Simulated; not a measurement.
Consider the formal exchange of groups at the Al–N bond: `C=C=[N][AlH2]` + `BCBN` → `B[CH]([AlH2])BN` + `C=C=N`.

Computed with an electronic-structure code on PBE0-D4/def2-TZVP structures; ΔE is electronic, products minus reactants. CBS: MP2 limit from def2 TZ/QZ plus the TZ coupled-cluster correction, frozen cores. This one scheme is used for every species. Functionals use def2-TZVPP. One conformer a species, not always the lowest.

CCSD(T)/CBS gives +65.2 kJ/mol.

Task: Another level gave +60.6 kJ/mol. Which?
A. PBE0-D4/def2-TZVPP
B. CCSD/def2-TZVPP
C. PBE-D4/def2-TZVPP
D. r2SCAN/def2-TZVPP

Result: D. r2SCAN 60.6, CCSD/def2-TZVPP 72.8, PBE-D4 50.0, PBE0-D4 55.1 kJ/mol.

Largest T1 diagnostic among the species: 0.015.

The D4 term adds −6.2 kJ/mol with B3LYP and −3.3 kJ/mol with PBE0; it sums over pairs of atoms, weighted by their polarisabilities, and B3LYP, whose exchange is more repulsive, gets the larger term. From PBE to PBE0 (25 % exact exchange), in def2-TZVPP and without D4, ΔE moves by +4.6 kJ/mol. In def2-TZVPP, CCSD(T) changes the Hartree–Fock value by −44.5 kJ/mol (the triples alone add −6.5 kJ/mol) and MP2 changes it by −39.8 kJ/mol.

B3LYP here is the variant with VWN-RPA as its local correlation; programs differ in this.

CCSD(T)/CBS has its own doubt, a few kJ/mol and more with outer-core shells, so smaller differences from it don't rank the levels.

Wall-clock times of runs on species here (6 to 13 atoms): PBE-D4/def2-TZVPP single point (4 runs), 0.6 to 4.5 s each; PBE0-D4/def2-TZVP vibrational analysis (3 runs), 15 s to 2.4 min each. They ran on 2 to 4 threads of various AMD EPYC and Arm Neoverse processors. The hosts were shared, so the times are rough. The program was a development build.
